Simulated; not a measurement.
# Match the barriers

Saddle point of C2H8SZn, closed shell (C₂H₆Zn ([CH3][Zn][CH3]) + H₂S → CH₄SZn ([CH3][Zn][SH]) + CH₄; bonds formed: Zn1–S5, C2–H4; bonds broken: Zn1–C2, H4–S5), PBE0-D4/def2-TZVP structure:

```tsv
atom	x (Å)	y (Å)	z (Å)
Zn1	-0.2202	-0.2768	-0.0470
C2	0.9080	1.1950	0.9697
C3	-0.4626	-2.1899	-0.2983
H4	-0.2188	1.5634	-0.0151
S5	-1.4316	1.6750	-1.0864
H6	1.9160	0.9444	0.6262
H7	0.8675	2.2867	1.0441
H8	0.7720	0.8177	1.9884
H9	-1.4796	-2.4704	-0.0152
H10	-0.3262	-2.4465	-1.3513
H11	0.2392	-2.7761	0.2970
H12	-0.5636	1.6777	-2.1122
```

Program: an electronic-structure code. Basis: def2-TZVPP, with def2-QZVPP for the basis limit. Cores are frozen in the correlated methods. The 3s and 3p shells of Cu and Zn are frozen; filled d shells are correlated. Extrapolation: Hartree–Fock as exp(−7.88 √X), correlation as X^−2.97. Four methods, as single points on the PBE0-D4 structures, gave these electronic barriers from the start structure: 10.92, 18.50, 25.15, 32.88 kcal/mol.

**Question.** The methods were, in alphabetical order, BHLYP-D4, HF, PBE0-D4, SPW92. Which gave which? (Judge from chemistry; the calculation decides.)

**Answer.** Computed: SPW92 10.92; PBE0-D4 18.50; BHLYP-D4 25.15; HF 32.88 kcal/mol. For comparison, CCSD(T) at an estimated basis limit (MP2 extrapolated from triple and quadruple zeta, plus CCSD(T) − MP2 in triple zeta) gives 22.28 kcal/mol.

No T1 diagnostic of these runs exceeds 0.013.

Exchanges of this kind with a chalcogen hydride build sulfide and selenide films.

Labels in which every atom is bracketed show which atoms are joined, not bond orders.

For scale, one of the runs: CCSD(T)/def2-TZVPP, 280 basis functions, launched by `dft run in.yaml --threads 8 --pin off --events-out ev --progress --plain --max-ram 19148MiB`. Time: 2.4 min of wall clock on 8 CPU threads of an Arm Neoverse V2; the host was shared. Peak host memory: 7.7 GiB.
